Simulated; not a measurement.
Reaction (redistribution): `FCN[SiH2]Cl` + `C[SiH](S)O[SiH3]` → `C[SiH2]NCF` + `[SiH3]O[SiH](S)Cl`

Isolated molecules relaxed with PBE0-D4/def2-TZVP; ΔE leaves out vibrations. CCSD(T)/CBS adds triple-zeta CCSD(T) − MP2 to the extrapolated MP2 energy (def2 sets, frozen cores). DFT in def2-TZVPP. B3LYP here is the variant with VWN-RPA as its local correlation; programs differ in this. Each species was taken in one conformer, which may not be the lowest.

(1) Is it downhill or uphill in electronic energy at CCSD(T)/CBS, and by how much? (An estimate is asked.)

(2) What do these levels give: r2SCAN-D4, B3LYP-D4, ωB97M-V, r2SCAN, SCS-MP2/def2-QZVPP, HF/CBS(def2)? (Estimate.)

Largest T1 diagnostic among the species: 0.011.

## Answers

(1) The program gave: Uphill: ΔE = +8.8 kJ/mol.

(2) The calculation gave: r2SCAN-D4 8.5, B3LYP-D4 8.3, ωB97M-V 8.5, r2SCAN 8.5, SCS-MP2/def2-QZVPP 8.9, HF/CBS(def2) 11.8 kJ/mol.

In def2-TZVPP, CCSD(T) changes the Hartree–Fock value by −3.4 kJ/mol (the triples alone add −0.6 kJ/mol) and MP2 changes it by −3.6 kJ/mol.

Wall-clock times of runs on species here (10 to 13 atoms): B97M-V/def2-TZVPP single point, 3.8 s; CCSD(T)/def2-TZVPP single point (4 runs), 2.6 to 6.6 min each. They ran on 4 threads of Arm Neoverse V1 (where recorded). Some hosts were shared with other jobs. The program was a development build.
